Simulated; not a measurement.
Reaction (ligand exchange at a Mg–O bond): `C[O][Mg][SH]` + HCl → `[SH][Mg][Cl]` + CH₃OH

Computed with an electronic-structure code on PBE0-D4/def2-TZVP structures; ΔE is electronic, products minus reactants. CCSD(T)/CBS adds triple-zeta CCSD(T) − MP2 to the extrapolated MP2 energy (def2 sets, frozen cores). This one scheme is used for every species. Functionals use def2-TZVPP. B3LYP here is the variant with VWN-RPA as its local correlation; programs differ in this. HSE06 is defined as in plane-wave codes. For Mg outer-core shells are correlated without core-valence functions, which leaves a few kJ/mol of doubt a bond. One conformer a species, not always the lowest.

(1) Is it downhill or uphill in electronic energy at CCSD(T)/CBS, and by how much? (An estimate is asked.)

(2) What do these levels give: revPBE-D4, ωB97X-V, B3LYP, HSE06, CCSD/def2-TZVPP, SCS-MP2/def2-QZVPP? (Best estimate.)

Largest T1 diagnostic among the species: 0.011.

Results:

(1) The program gave: Downhill: ΔE = -79.0 kJ/mol.

(2) The program gave: revPBE-D4 -81.9, ωB97X-V -83.8, B3LYP -81.4, HSE06 -88.4, CCSD/def2-TZVPP -79.9, SCS-MP2/def2-QZVPP -77.1 kJ/mol.

In def2-TZVPP, CCSD(T) changes the Hartree–Fock value by +17.6 kJ/mol (the triples alone add +1.0 kJ/mol) and MP2 changes it by +18.5 kJ/mol. From r2SCAN to r2SCAN0 (25 % exact exchange), in def2-TZVPP and without D4, ΔE moves by −3.7 kJ/mol. Leaving LDA and LC-ωPBE aside and taking each functional with its dispersion term where it has one, the values, not all of them listed here, spread over 12.3 kJ/mol, from HSE06-D4 to BLYP-D4. LDA lies +7.0 kJ/mol from PBE without D4.

Wall times of runs on species here (2 to 8 atoms): revPBE-D4/def2-TZVPP single point (4 runs), 0.2 to 1.1 s each; PBE0-D4/def2-TZVPP single point (4 runs), 0.2 to 1.5 s each; HSE06-D4/def2-TZVPP single point (2 runs), 0.9 to 1.9 s each; CCSD(T)/def2-TZVPP single point (4 runs), 0.25 to 23 s each; MP2/def2-QZVPP single point (2 runs), 2.6 to 9.5 s each; CCSD(T)/def2-QZVPP single point (2 runs), 0.95 to 87 s each. They ran on 2 threads (processor not recorded). The program was a development build.
